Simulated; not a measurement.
Values are calculated unless marked as measured or tabulated.
Task: All-electron atom: Lr- in [Rn] 5f14 7s2 7p2. Level of theory: scalar-relativistic Kohn-Sham, PBE, spin-polarised, spherical densities, finite nucleus; open shells are filled with parallel spins first (spin-orbit coupling, left out, can overturn this in heavy ions); Fermi nuclear charge, rms radius 5.95 fm (estimated from 0.836 A^(1/3) + 0.57 fm); hard spherical wall at 15 bohr (a radial shooting solver on a logarithmic mesh with Libxc functionals). Some entries of the table are withheld. Estimate them.

orbital  occ.  eigenvalue (hartree)  r(max) (bohr)  <1/r> (bohr^-1)
1s up       1             -5650.067       0.006493            153.0
1s down     1             -5650.066       0.006493            153.0
2s up       1             -1105.496        0.04015            36.15
2s down     1             -1105.496        0.04015            36.15
2p up       3             -875.6752        0.03566            27.99
2p down     3             -875.6751        0.03566            27.99
3s up       1             -288.7581         0.1147            13.14
3s down     1             -288.7581         0.1147            13.14
3p up       3             -226.5305         0.1206            10.90
3p down     3             -226.5305         0.1206            10.90
3d up       5             -181.7580        0.09921            9.952
3d down     5             -181.7580        0.09921            9.952
4s up       1             -78.14397         0.2543            5.761
4s down     1             -78.14388         0.2543            5.761
4p up       3             -57.91973         0.2777            4.888
4p down     3             -57.91963         0.2777            4.888
4d up       5             -40.85303         0.2801            4.402
4d down     5             -40.85293         0.2801            4.402
4f up       7             -23.93150         0.2385            4.060
4f down     7             -23.93140         0.2385            4.060
5s up       1             -18.22281         0.5143            2.685
5s down     1             -18.22262         0.5143            2.685
5p up       3             -11.67903         0.5788            2.259
5p down     3             -11.67888         0.5789            2.259
5d up       5              -5.75092         0.6429            1.903
5d down     5              -5.75071         0.6429            1.903
6s up       1              -2.53880          1.071            1.137
6s down     1              -2.53788          1.071            1.137
6p up       3              -1.03644          1.315           0.8609
6p down     3              -1.03548          1.315           0.8611
5f up       7              -0.37435         0.7625            1.347
5f down     7              -0.37378         0.7624            1.347
7s up       1              -0.09906            (1)              (2)
7s down     1              -0.08176            (3)              (4)
6d up       0               0.03484          2.047           0.4192
7p up       2               0.04433          4.773           0.2051
6d down     0               0.04729          2.018           0.4456
7p down     0               0.07239          4.735           0.2080
6f up       0               0.14689          10.36           0.1074
6f down     0               0.17635          10.29           0.1080

Result: 
(1) 7s up r(max) (bohr): 2.888
(2) 7s up <1/r> (bohr^-1): 0.3595
(3) 7s down r(max) (bohr): 2.827
(4) 7s down <1/r> (bohr^-1): 0.3708

Cost: the run behind this took 0.37 s of wall time on one thread (processor not recorded).
